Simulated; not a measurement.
Values are calculated unless marked as measured or tabulated.
Initial-state core-level shifts of the fermium ion Fm3+ when its valence configuration changes from [Rn] 5f11. Code: a radial shooting solver on a logarithmic mesh with Libxc functionals. Model: scalar-relativistic Kohn-Sham, PBEsol, spin-unpolarised, spherical densities, point nucleus. Shifts are changes of the shell-averaged eigenvalues in eV (positive: less bound).

valence,2s,3s,3p,5p
5f10 6d1,-6.225,-6.618,-6.621,-6.240
5f9 7s2,-17.234,-17.986,-17.987,-17.026
5f7 7s2 7p2,-39.734,-41.427,-41.422,-38.729
5f9 6d2,-12.743,-13.586,-13.590,-12.694
5f9 6d1 7s1,-14.954,-15.755,-15.757,-14.833
5f10 7s1,-8.328,-8.680,-8.681,-8.285
5f9 6d1 7p1,-16.581,-17.379,-17.381,-16.454
5f10 7p1,-9.970,-10.316,-10.316,-9.921
5f6.5 6d0.5 7s2 7p2,-43.506,-45.496,-45.491,-42.301

Cost: 10 timed runs behind this took 0.16 to 0.19 s of wall time each (median 0.17 s), on one thread (processor not recorded).
